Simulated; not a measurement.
Values are calculated unless marked as measured or tabulated.
Numerical settings for neutral neptunium, [Rn] 5f4 6d1 7s2. Level of theory: scalar-relativistic Kohn-Sham, LDA (Slater exchange, Perdew-Wang correlation), spin-unpolarised, spherical densities, finite nucleus; Fermi nuclear charge, rms radius 5.7436 fm (a radial shooting solver on a logarithmic mesh with Libxc functionals). The defaults (mesh step 0.008 in ln r, mesh end at 40 bohr or more with all orbitals vanishing there, Anderson mixing 0.5 over 9 steps, residual threshold near 1e-9 with the energy settled to 1e-9 hartree or 1e-11 of itself, here a cap of 75 iterations) give E = -28734.104 hartree and 6d at -2.423 eV in 15 iterations. Run on one thread of a shared host, so times are rough (Intel(R) Xeon(R) 6975P-C): 0.16 s of CPU time, 0.16 s wall, 15 iterations on 2440 mesh points. Changes against that run (0 stands for a change within the tolerance of the run):

setting                    iterations  converged  E (mhartree)  e(6d) (meV)  CPU (s)
mesh step in ln r 0.03             15        yes       +0.0269            0     0.05
mesh step in ln r 0.005            15        yes             0            0     0.25
mesh step in ln r 0.003            15        yes             0            0      0.4
residual threshold 1e-16           75         no             0            0     0.33
residual threshold 0.001           10        yes             0       -0.266     0.12
mixing 1.5                         15        yes             0            0     0.15
linear mixing, mixing 0.2          75         no             0            0     0.59
linear mixing, mixing 0.5          30        yes             0            0     0.24
mixing history 20                  19        yes             0            0     0.19
iteration cap 5                     5         no         +5.13        +12.2     0.07

No run marked as converged misses the energy by more than 1 mhartree. A mesh that ends early acts as a hard wall.
